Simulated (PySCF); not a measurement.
A mixed set of molecules. Theory: TDDFT B3LYP/def2-SVPD, vertical, gas phase, core orbitals frozen in the response (PySCF 2.14.0, density-fitted response routines). Geometries: PBE0-D3(BJ)/def2-SVP; one conformer of each isolated species. Triplets are in the Tamm–Dancoff approximation. Relativistic effects are left out although some hold elements past zinc. Ions are computed without counter-ions or solvent.

Question: Rank by computed lowest singlet excitation energy, lowest first.
A. `C[Si+](C)CF`
B. `C#CCC#C[Si@H]([SiH3])NC`
C. `N#C[Si@H](/C=C\[SiH3])C1CC1`
D. `[GeH3][O]B1C=CC=CC=C1`
E. `C([SiH3])#C[Si@@H](C(C)C)C#N`

Answer: D (4.23 eV), A (4.64 eV), B (5.12 eV), E (5.39 eV), C (5.60 eV).

```
                     SMILES  S1 (eV)  f (S1)  LUMO (eV)  T1 (eV)  HOMO (eV)    S1 mainly
      [GeH3][O]B1C=CC=CC=C1     4.23   0.116      -2.05     2.57      -6.49    H→L (95%)
                C[Si+](C)CF     4.64   0.000      -8.01        –     -13.84   H→L (100%)
    C#CCC#C[Si@H]([SiH3])NC     5.12   0.011      -0.54     4.72      -6.64    H→L (97%)
 CC(C)[Si@@H](C#N)C#C[SiH3]     5.39   0.002      -1.37     4.51      -8.10    H→L (45%)
N#C[Si@H](/C=C\[SiH3])C1CC1     5.60   0.008      -1.75     3.97      -8.12  H-1→L (74%)
```

H and L stand for HOMO and LUMO; a dash means that no computed state gives the value.

- `[GeH3][O]B1C=CC=CC=C1`: Löwdin shares by element: HOMO carbon 62% or more (atoms not listed hold the other 38%); LUMO carbon 67% or more (atoms not listed hold the other 33%).
- `C[Si+](C)CF`: Löwdin shares by element: HOMO fluorine 34%, carbon 32% or more, silicon 16% (atoms not listed hold the other 18%); LUMO silicon 50%, carbon 35%.
- `C#CCC#C[Si@H]([SiH3])NC`: Löwdin shares by element: HOMO nitrogen 56%, carbon 11% or more, silicon 7% or more, hydrogen 5% or more (atoms not listed hold the other 21%); LUMO silicon 32%, carbon 30% or more (atoms not listed hold the other 38%).
- `CC(C)[Si@@H](C#N)C#C[SiH3]`: Löwdin shares by element: HOMO carbon 65% or more, silicon 9% or more (atoms not listed hold the other 26%); LUMO carbon 46% or more, silicon 24% (atoms not listed hold the other 30%).
- `N#C[Si@H](/C=C\[SiH3])C1CC1`: Löwdin shares by element: HOMO carbon 62% or more, silicon 7% or more (atoms not listed hold the other 31%); LUMO carbon 59% or more, silicon 17% (atoms not listed hold the other 24%).

Cost: 5 timed runs behind this (TDDFT B3LYP/def2-SVPD; inputs of 13 to 20 atoms) needed 32 s to 19 min of wall time each (median 15 min), on one thread of various Arm Neoverse and Intel Xeon processors. The hosts were shared with other jobs.
